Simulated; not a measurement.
Species: neutral flerovium. Configuration: [Rn] 5f14 6d9 7s2 7p2 7d1 (a chosen configuration; the ground configuration is not known).

All-electron calculation, scalar-relativistic Kohn-Sham, BLYP, spin-unpolarised, spherical densities, point nucleus. Program: a radial shooting solver on a logarithmic mesh with Libxc functionals.

Energy parts (hartree):
total: -49437.0512
kinetic: 68234.9633
electron-nucleus: -134342.2865
Hartree: 17381.1753
exchange-correlation: -710.9033

Orbitals (lengths in bohr, moments of r in powers of bohr; r(max) is where P^2 peaks):
orbital  occ.  eigenvalue (hartree)    r(max)      <r^4>      <r^2>
1s          2             -7494.672  0.004909  5.351e-08  0.0001291
2s          2             -1541.234   0.03273  6.429e-06   0.001877
2p          6             -1129.407   0.03108  8.422e-06   0.002035
3s          2             -414.7893   0.09544  0.0002318    0.01232
3p          6             -305.5336    0.1054  0.0003654    0.01527
3d         10             -244.2454   0.08759  0.0002973    0.01310
4s          2             -119.8205    0.2121   0.004327    0.05511
4p          6             -84.63542    0.2407   0.007396    0.07161
4d         10             -61.34222    0.2436   0.009020    0.07735
4f         14             -40.04494    0.2049   0.008101    0.06959
5s          2             -31.94795    0.4219    0.06170     0.2112
5p          6             -20.22027    0.4889     0.1178     0.2899
5d         10             -11.67888    0.5371     0.1996     0.3702
6s          2              -6.35939    0.8293      1.016     0.8546
5f         14              -3.90662    0.5883     0.4484     0.5236
6p          6              -3.13081     1.014      2.634      1.356
6d          9              -0.88211     1.285      10.83      2.594
7s          2              -0.78875     1.836      34.06      4.797
7p          2              -0.25414     2.623      198.4      11.12
7d          1              -0.02062     6.515      15630      90.15

The highest occupied level is 7d at -0.561 eV. The density falls to 0.001 e/bohr^3 at r = 4.82 bohr.

Timing: the run behind this took 0.23 s of wall time on one thread (processor not recorded).
